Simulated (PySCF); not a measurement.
Precursor series Zn N(CH3)2-SH. Isolated molecules, 0 K electronic values unless said otherwise. One relaxed conformer stands for each flexible species; it need not be the lowest.

Quantity: redistribution energy (mixed species minus the weighted end members), in kcal/mol.

Case: 1 of 2 N(CH3)2 replaced by SH: [Zn(N(CH3)2)(SH)]. The other species in the difference include [Zn(N(CH3)2)2] (neutral, multiplicity 1). Geometry of [Zn(N(CH3)2)(SH)] (neutral, multiplicity 1, Å):

```xyz
12

Zn    -0.2386    -0.0190     0.0279
N      0.0200    -0.9186     1.5891
C     -0.3475    -2.3046     1.7551
C      0.3292    -0.2496     2.8302
H      0.4721    -2.8964     2.2379
H     -1.2553    -2.4487     2.3987
H     -0.5604    -2.7880     0.7788
H     -0.5281    -0.2394     3.5541
H      1.1815    -0.7415     3.3657
H      0.6241     0.8069     2.6596
S     -0.4061     1.0239    -1.8724
H     -1.7162     1.3397    -1.6589
```

**Question.** What redistribution energy (mixed species minus the weighted end members) does B3LYP/3-21G // PBE-D3(BJ)/def2-SVP (PySCF) give?

**Answer.** -0.24 kcal/mol.
